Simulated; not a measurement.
Isolated molecules relaxed with PBE0-D4/def2-TZVP; ΔE leaves out vibrations. CCSD(T)/CBS adds triple-zeta CCSD(T) − MP2 to the extrapolated MP2 energy (def2 sets, frozen cores). DFT in def2-TZVPP. Elements past krypton have def2 core potentials. For Ge, Hf outer-core shells are correlated without core-valence functions, which leaves a few kJ/mol of doubt a bond. Scalar relativity is left out up to krypton. Each species was taken in one conformer, which may not be the lowest.

`CC(C)(C)[CH2][Hf]([F])([F])[F]` + `C[NH][GeH3]` → `C[N]([GeH3])C(C)(C)C` + `[CH3][Hf]([F])([F])[F]`  (substitution at a C–C bond)

Is it downhill or uphill in electronic energy at CCSD(T)/CBS, and by how much? (An estimate is asked.)

Computed: Uphill: ΔE = +3.4 kcal/mol.

What do these levels give: revPBE-D4, r2SCANh-D4, BHLYP-D4, PBE, LC-ωPBE, CCSD(T)/def2-TZVPP? (Estimate.)

The program gave: revPBE-D4 1.5, r2SCANh-D4 3.4, BHLYP-D4 3.2, PBE 4.3, LC-ωPBE 3.8, CCSD(T)/def2-TZVPP 3.9 kcal/mol.

Largest T1 diagnostic among the species: 0.016.

At CCSD(T), def2-SVP lies +0.9 kcal/mol from the extrapolated value and def2-TZVPP +0.5 kcal/mol. The D4 term adds −2.1 kcal/mol with B3LYP and −1.2 kcal/mol with PBE0; it sums over pairs of atoms, weighted by their polarisabilities, and B3LYP, whose exchange is more repulsive, gets the larger term.

B3LYP here is the variant with VWN-RPA as its local correlation; programs differ in this.

Wall-clock times of runs on species here (8 to 22 atoms): revPBE-D4/def2-TZVPP single point (4 runs), 1.5 to 15 s each on 2 to 5 threads, plus one NVIDIA H100 GPU for 2 of the runs; PBE0-D4/def2-TZVP vibrational analysis (2 runs), 71 s to 2.8 min each on 2 to 4 threads. They ran on AMD EPYC 7R13 or Arm Neoverse V2 (where recorded). Some hosts and some GPUs were shared, and the program was a development build.
